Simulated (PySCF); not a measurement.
Screening by computed properties: pick the candidate that meets the target.

All species are isolated and taken at one optimised geometry, non-relativistic unless stated. Electronic properties by PySCF.

The conformers computed, where there is a choice (atom-mapped SMILES and torsion angles):
- `[CH:1]#[C:2][SiH2:3][S:4][CH3:5]`: C2–Si3–S4–C5 58°
- `[cH:1]1[cH:2][cH:3][c:4]([CH2:5][c:6]2[cH:7][cH:8][cH:9][cH:10][cH:11]2)[cH:12][cH:13]1`: C3–C4–C5–C6 129°, C4–C5–C6–C7 -52°

**Question.** Wanted: dipole moment below 0.6 D (PBE0/def2-SVPD) and lowest singlet excitation above 5.2 eV (TDDFT PBE0/def2-SVPD), at PBE0-D3(BJ)/def2-SVP geometries. Which candidate meets both?
A. `C#C[SiH2]SC`
B. `ClC1=CN=CS1`
C. `O=C=[N][Ga]([N]=C=O)[N]=C=O`
D. `C1C=C(C#CC)[C@]2(C[C@]2(C)C#C)C=1`

**Answer.** C. Computed values:
```
                          species  dipole moment  lowest singlet excitation
      O=C=[N][Ga]([N]=C=O)[N]=C=O         0.11 D                    5.61 eV
                      ClC1=CN=CS1         1.00 D                    5.29 eV
C1C=C(C#CC)[C@]2(C[C@]2(C)C#C)C=1         1.28 D                    3.95 eV
                      C#C[SiH2]SC         1.80 D                    5.15 eV
```

**Question.** Wanted: lowest triplet excitation (Tamm–Dancoff) between 3 eV and 5 eV (TDA PBE0/def2-SVPD) and electronic spatial extent ⟨r²⟩ about the centre of nuclear charge above 2500 bohr² (PBE0/def2-SVPD), at PBE0-D3(BJ)/def2-SVP geometries. Which candidate meets both?
A. `c1(ccccc1)Cc1ccccc1`
B. `O=C=[N][Ga]([N]=C=O)[N]=C=O`
C. `C#C[C@@]1([C@@]2(C1)C=CC=C2C#CC)C`
D. `CS[SiH2]C#C`
E. `Clc1cncs1`

**Answer.** A. Computed values:
```csv
species,lowest triplet excitation (Tamm–Dancoff),electronic spatial extent ⟨r²⟩ about the centre of nuclear charge
C#C[C@@]1([C@@]2(C1)C=CC=C2C#CC)C,2.38 eV,2586 bohr²
Clc1cncs1,3.58 eV,768 bohr²
c1(ccccc1)Cc1ccccc1,4.00 eV,2815 bohr²
CS[SiH2]C#C,4.71 eV,791 bohr²
O=C=[N][Ga]([N]=C=O)[N]=C=O,5.52 eV,2455 bohr²
```

**Question.** Wanted: HOMO–LUMO gap above 6.7 eV (PBE0/def2-SVPD) and static isotropic polarisability above 80 au (PBE0/def2-SVPD), at PBE0-D3(BJ)/def2-SVP geometries. Which candidate meets both?
A. `C1C=C(C#CC)[C@]2(C[C@]2(C)C#C)C=1`
B. `O=C=[N][Ga]([N]=C=O)[N]=C=O`
C. `ClC1=CN=CS1`
D. `C#C[SiH2]SC`

**Answer.** B. Computed values:
```
                          species  HOMO–LUMO gap  static isotropic polarisability
C1C=C(C#CC)[C@]2(C[C@]2(C)C#C)C=1        4.58 eV                         157.2 au
                      ClC1=CN=CS1        6.06 eV                          71.2 au
                      C#C[SiH2]SC        6.41 eV                          83.0 au
      O=C=[N][Ga]([N]=C=O)[N]=C=O        6.98 eV                          87.7 au
```

Cost: 5 timed runs behind this (TDDFT PBE0/def2-SVPD; inputs of 8 to 25 atoms) took 33 s to 4.8 min of wall time each (median 2.1 min), on 1 to 2 threads of various AMD EPYC, Arm Neoverse and Intel Xeon processors (where recorded). Some hosts were shared with other jobs, which can slow a run.
